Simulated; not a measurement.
Relaxation of a periodic cell of 35 atoms, B$_{16}$CN$_{16}$O$_{2}$ (surface hBN monolayer, adsorbate CO2), to a largest force component of 0.03 eV/Å in at most 60 steps.

Level of theory: DFT PBE-D3(BJ), scalar-relativistic, plane waves, PAW. Settings: cutoff 420 eV, k mesh 1x1x1, fermi-dirac smearing 0.05 eV, no spin polarisation.

```xyz
35
Lattice="10.0400 0.0000 0.0000 -5.0200 8.6949 0.0000 0.0000 0.0000 12.0000" Properties=species:S:1:pos:R:3:forces:R:3
B 0.000 0.000 1.000 0.03 0.00 0.01
N 1.255 0.725 1.000 0.06 -0.04 -0.07
B -1.255 2.174 1.000 0.02 0.00 0.00
N 0.000 2.898 1.000 -0.01 0.00 0.00
B -2.510 4.347 1.000 0.00 0.00 0.00
N -1.255 5.072 1.000 -0.01 0.01 0.05
B -3.765 6.521 1.000 -0.01 0.00 0.00
N -2.510 7.246 1.000 -0.01 -0.09 -0.12
B 2.510 0.000 1.000 -0.28 0.10 -0.34
N 3.765 0.725 1.000 0.39 0.48 -1.71
B 1.255 2.174 1.000 0.02 0.00 0.02
N 2.510 2.898 1.000 -0.01 0.00 0.01
B 0.000 4.347 1.000 0.02 -0.01 0.02
N 1.255 5.072 1.000 -0.03 0.06 0.01
B -1.255 6.521 1.000 0.09 -0.16 -0.57
N 0.000 7.246 1.000 -0.40 -0.29 -2.47
B 5.020 0.000 1.000 0.22 0.27 -1.41
N 6.275 0.725 1.000 -0.06 0.00 0.04
B 3.765 2.174 1.000 0.00 -0.10 -0.13
N 5.020 2.898 1.000 0.03 -0.01 0.04
B 2.510 4.347 1.000 0.00 -0.02 0.01
N 3.765 5.072 1.000 0.00 0.01 0.00
B 1.255 6.521 1.000 0.05 -0.06 -0.17
N 2.510 7.246 1.000 -0.07 0.03 -0.02
B 7.530 0.000 1.000 0.06 -0.04 0.02
N 8.785 0.725 1.000 -0.03 0.00 0.00
B 6.275 2.174 1.000 0.00 0.06 -0.01
N 7.530 2.898 1.000 -0.01 -0.01 0.00
B 5.020 4.347 1.000 -0.01 0.00 0.01
N 6.275 5.072 1.000 0.01 0.01 0.01
B 3.765 6.521 1.000 0.01 -0.01 0.01
N 5.020 7.246 1.000 0.00 0.00 0.00
C -0.727 8.160 3.120 0.00 -0.11 2.97
O 0.227 7.484 3.220 -0.22 0.56 2.29
O -1.682 8.837 3.220 0.15 -0.64 1.54
```

Where does it end, and by what steps?

The run converged. The force dipped under the threshold on the way, but the program's further checks kept it going. Limits of this set-up: coarse k mesh, slab without dipole correction. After 17 steps the energy has fallen by 2.075 eV; O35 moved furthest, 1.48 Å.

```json
{"step": "0", "energy less start (eV)": "0.0000", "largest force component (eV/Å)": "2.975", "accepted": "yes"}
{"step": "1", "energy less start (eV)": "-1.2358", "largest force component (eV/Å)": "1.868", "accepted": "yes"}
{"step": "2", "energy less start (eV)": "-1.7169", "largest force component (eV/Å)": "1.244", "accepted": "yes"}
{"step": "3", "energy less start (eV)": "-1.9111", "largest force component (eV/Å)": "0.818", "accepted": "yes"}
{"step": "4", "energy less start (eV)": "-2.0092", "largest force component (eV/Å)": "0.402", "accepted": "yes"}
{"step": "5", "energy less start (eV)": "-2.0501", "largest force component (eV/Å)": "0.086", "accepted": "yes"}
{"step": "6", "energy less start (eV)": "-2.0426", "largest force component (eV/Å)": "1.348", "accepted": "no"}
{"step": "7", "energy less start (eV)": "-2.0565", "largest force component (eV/Å)": "0.057", "accepted": "yes"}
{"step": "8", "energy less start (eV)": "-2.0604", "largest force component (eV/Å)": "0.097", "accepted": "yes"}
{"step": "9", "energy less start (eV)": "-2.0616", "largest force component (eV/Å)": "0.283", "accepted": "yes"}
{"step": "10", "energy less start (eV)": "-2.0633", "largest force component (eV/Å)": "0.095", "accepted": "yes"}
{"step": "11", "energy less start (eV)": "-2.0666", "largest force component (eV/Å)": "0.058", "accepted": "yes"}
{"step": "12", "energy less start (eV)": "-2.0691", "largest force component (eV/Å)": "0.407", "accepted": "yes"}
{"step": "13", "energy less start (eV)": "-2.0709", "largest force component (eV/Å)": "0.284", "accepted": "yes"}
{"step": "14", "energy less start (eV)": "-2.0736", "largest force component (eV/Å)": "0.065", "accepted": "yes"}
{"step": "15", "energy less start (eV)": "-2.0749", "largest force component (eV/Å)": "0.021", "accepted": "yes"}
{"step": "16", "energy less start (eV)": "-2.0751", "largest force component (eV/Å)": "0.030", "accepted": "yes"}
{"step": "17", "energy less start (eV)": "-2.0752", "largest force component (eV/Å)": "0.017", "accepted": "yes"}
```

```xyz
35
Lattice="10.0400 0.0000 0.0000 -5.0200 8.6949 0.0000 0.0000 0.0000 12.0000" Properties=species:S:1:pos:R:3
B -0.067 0.049 0.912
N 1.188 0.774 0.912
B -1.322 2.223 0.916
N -0.068 2.947 0.917
B -2.578 4.397 0.915
N -1.322 5.121 0.914
B -3.833 6.571 0.908
N -2.578 7.295 0.900
B 2.442 0.049 0.906
N 3.698 0.774 0.901
B 1.188 2.222 0.914
N 2.442 2.947 0.913
B -0.067 4.396 0.914
N 1.188 5.121 0.911
B -1.324 6.570 0.906
N -0.067 7.295 0.909
B 4.952 0.050 0.900
N 6.207 0.774 0.909
B 3.697 2.223 0.909
N 4.952 2.947 0.913
B 2.443 4.397 0.912
N 3.697 5.121 0.911
B 1.189 6.570 0.905
N 2.443 7.295 0.897
B 7.463 0.048 0.907
N 8.717 0.774 0.913
B 6.207 2.223 0.913
N 7.462 2.947 0.916
B 4.952 4.397 0.913
N 6.208 5.121 0.912
B 3.698 6.570 0.907
N 4.953 7.295 0.909
C -0.007 7.636 4.147
O 1.150 7.460 4.149
O -1.165 7.812 4.153
```

The run took 97 s on 2 threads of Arm Neoverse V1, on a shared host, peak memory 0.82 GiB.
